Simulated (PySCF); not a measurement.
C₅H₁₁O₃Si (SMILES [CH2]O[Si](C=C)(OC)OC), doublet, geometry from GFN2-xTB. Base run: MP2/STO-3G (PySCF).

The PySCF input:
```python
from pyscf import gto, scf, mp

mol = gto.Mole()
mol.atom = '''
    C     0.47476788   -2.15767807   -1.56865072
    O     0.80322753   -1.02794851   -0.92492147
    Si    0.02154072   -0.05661677    0.12718505
    C     1.37571237    1.10657994    0.72739875
    C     2.53830538    1.32150269    0.13107463
    O    -0.64717686   -0.99982879    1.26172933
    C    -1.57739484   -0.65372354    2.25215674
    O    -1.24207203    0.76191139   -0.51812243
    C    -1.23165743    1.67283186   -1.58370268
    H     1.27888309   -2.64535900   -2.08605400
    H    -0.43987139   -2.66479993   -1.33060450
    H     1.16151296    1.66261778    1.63380699
    H     3.26901247    2.01593753    0.51732368
    H     2.80765437    0.79738726   -0.77027418
    H    -2.00793395   -1.57817947    2.63801828
    H    -2.36620977   -0.02398826    1.83973178
    H    -1.08123893   -0.11888479    3.06518723
    H    -2.25649335    2.01185881   -1.73804020
    H    -0.86368693    1.19698658   -2.49529489
    H    -0.59342822    2.52890795   -1.35353480
'''
mol.basis = 'sto-3g'
mol.spin = 1
mol.verbose = 4
mol.build()

mf = scf.UHF(mol)
mf.kernel()

pt = mp.MP2(mf, frozen=13)
pt.kernel()
print('E(MP2) = %.10f' % pt.e_tot)
mf.analyze()
```

Variants of this job, named by their change:

```
change           basis functions      E (Eh)  MP2 correlation (Eh)  SCF-reference HOMO (eV)  SCF-reference dipole (D)        outcome
---------------  ---------------  ----------  --------------------  -----------------------  ------------------------  -------------
base                          60  -700.93775              -0.39046                    -6.54                      1.35      converged
basis = pcseg-0              107  -708.55939              -0.82293                    -8.82                      1.87      converged
basis = 6-31G                107           -                     -                        -                         -  not converged
basis = 3-21G                107         [?]                   [?]                      [?]                       [?]      converged
```

**Question.** Fill in the missing entries.

**Answer.** 
- basis = 3-21G, E (Eh): -706.29681
- basis = 3-21G, MP2 correlation (Eh): -0.81043
- basis = 3-21G, SCF-reference HOMO (eV): -8.65
- basis = 3-21G, SCF-reference dipole (D): 1.86

Totals compare only among sets that treat the same electrons; sets with core potentials leave the core out.

Open shells are given as the SCF converged; they aren't shown to be the lowest states, and a large step between rows can be another state.
